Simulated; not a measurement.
Input:

Input:
```yaml
crystal:
  periodic: [false, false, false]
  atoms:
    - {symbol: Au, position_ang: [-0.00000000, -0.00000000, -0.38970877]}
    - {symbol: O, position_ang: [0.00000000, 0.00000000, 2.67694241]}
    - {symbol: C, position_ang: [0.00000000, 0.00000000, 1.56190893]}
basis:
  gaussian:
    orbitals: def2-TZVP
hamiltonian:
  xc: {name: r2SCAN}
total_charge: 1
relax: {f_tol: 0.003, max_steps: 100}
```

### Question
What final total energy does it print?

### Answer
-248.80520 Eh (r2SCAN/def2-TZVP). The basis has 102 functions.
